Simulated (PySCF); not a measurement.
PySCF was given this input:
```python
from pyscf import gto, scf, dft

mol = gto.M(
    atom='''
Si   -0.006391   -0.001951    0.085235
H     0.045667    1.283842   -0.567511
H     0.043812   -1.256535   -0.625785
''',
    basis='def2-tzvpd',
    charge=0,
    spin=2,
    verbose=3,
)

mf = dft.UKS(mol)
mf.xc = 'pbe'
mf = mf.density_fit(auxbasis='def2-universal-jkfit')
mf.kernel()
```

Question: Predict the total energy from DF-PBE/def2-TZVPD in PySCF.

Answer: -290.4301 Eh

Question: Give the <S^2> at the level DF-PBE/def2-TZVPD.

Answer: 2.003

These values belong to the state on which the SCF converged, which isn't shown to be the lowest.
